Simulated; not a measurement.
Reaction (ligand exchange at the Si–S bond): `C[Si](O)(S)Cl` + CH₃OH → `CO[Si](C)(O)Cl` + H₂S

Computed with an electronic-structure code on PBE0-D4/def2-TZVP structures; ΔE is electronic, products minus reactants. CCSD(T)/CBS is the MP2 limit (def2-TZVPP, def2-QZVPP) plus CCSD(T) − MP2 in def2-TZVPP, frozen cores. This one scheme is used for every species. Functionals use def2-TZVPP. One conformer a species, not always the lowest.

| species | ωB97X-V energy (Eh) |
| --- | --- |
| `C[Si](O)(S)Cl` | -1264.26221 |
| CH₃OH | -115.73250 |
| `CO[Si](C)(O)Cl` | -980.67220 |
| H₂S | -399.34253 |

Problem. Work out ΔE.

Solution. ΔE = (-980.67220) + (-399.34253) − (-1264.26221) − (-115.73250) = -0.02002 Eh = -52.6 kJ/mol. CCSD(T)/CBS gives -51.4 kJ/mol.

Largest T1 diagnostic among the species: 0.010.

From PBE to PBE0 (25 % exact exchange), in def2-TZVPP and without D4, ΔE moves by −4.0 kJ/mol. In def2-TZVPP, CCSD(T) changes the Hartree–Fock value by +11.0 kJ/mol (the triples alone add +2.5 kJ/mol) and MP2 changes it by +15.2 kJ/mol.

Wall times of runs on species here: CCSD(T)/def2-QZVPP single point (2 runs), 8 to 87 s each. They ran on 2 threads (processor not recorded). Development build of the program.
